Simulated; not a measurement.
Q: The mean radii <r> (bohr) of the occupied orbitals of an atom or ion are listed with their occupations. Method: scalar-relativistic Kohn-Sham, XLYP, spin-polarised, spherical densities, finite nucleus; Fermi nuclear charge, rms radius of each element as measured or else 0.836 A^(1/3) + 0.57 fm; computed with a radial shooting solver on a logarithmic mesh with Libxc functionals.

| orbital | occ. | <r> |
|---|---|---|
| 1s | 2 | 0.01410 |
| 2s | 2 | 0.05923 |
| 2p | 6 | 0.05486 |
| 3s | 2 | 0.1528 |
| 3p | 6 | 0.1565 |
| 3d | 10 | 0.1422 |
| 4s | 2 | 0.3318 |
| 4p | 6 | 0.3565 |
| 4d | 10 | 0.3707 |
| 4f | 14 | 0.3702 |
| 5s | 2 | 0.6972 |
| 5p | 6 | 0.7844 |
| 5d | 10 | 0.9275 |
| 6s | 2 | 1.516 |
| 6p | 6 | 1.813 |

Name the element and its charge. Open shells, if any, are filled with parallel spins first.

A: Z = 90, thorium, charge +4: Th4+ in [Rn]. The 1s radius gives Z: for a bare nucleus <r> = (2 gamma + 1)/(2Z) with gamma = sqrt(1 - (Z/c)^2), 0.01393 bohr for Z = 90, and screening makes it slightly larger (0.01410 here). The occupations add up to 86, and the charge is Z minus that.

Time and hardware: the run behind this needed 0.41 s (wall time) on one thread (processor not recorded).
